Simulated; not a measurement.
Reactions of `[SiH3]BCS[SiH3]`.

Isolated molecules relaxed with PBE0-D4/def2-TZVP; ΔE leaves out vibrations. CCSD(T)/CBS is the MP2 limit (def2-TZVPP, def2-QZVPP) plus CCSD(T) − MP2 in def2-TZVPP, frozen cores. This one scheme is used for every species. Functionals use def2-TZVPP. For Se outer-core shells are correlated without core-valence functions, which leaves a few kJ/mol of doubt a bond. Scalar relativity is left out up to krypton. One conformer a species, not always the lowest.

```csv
reaction,CCSD(T)/CBS(def2) (eV)
`[SiH3]BCS[SiH3]` + `CN([SiH3])[SiH2]Cl` → `CN([SiH3])B[SiH3]` + `[SiH3]SC[SiH2]Cl`,-0.67
`[SiH3]BCS[SiH3]` + `B[SiH](C)S` → `B[SiH](C)B[SiH3]` + `[SiH3]SCS`,1.28
`[SiH3]BCS[SiH3]` + `C[Se][SiH2]Cl` → `C[Se]B[SiH3]` + `[SiH3]SC[SiH2]Cl`,?
`[SiH3]BCS[SiH3]` + `CN(C)C` → `CN(C)B[SiH3]` + `CCS[SiH3]`,-1.86
```

**Question.** Fill in the missing values. (Estimate.)

**Answer.** The program gave: `[SiH3]BCS[SiH3]` + `C[Se][SiH2]Cl` → `C[Se]B[SiH3]` + `[SiH3]SC[SiH2]Cl`: -0.41 eV.

Largest T1 diagnostic: 0.015, for `B[SiH](C)B[SiH3]`.

Wall times of runs on species here: CCSD(T)/def2-TZVPP single point (12 runs), 6 s to 17 min each. They ran on 2 to 4 threads of various AMD EPYC, Arm Neoverse and Intel Xeon processors (where recorded), plus one NVIDIA H100 GPU for one of the runs. Some shared hosts and GPUs; development build.
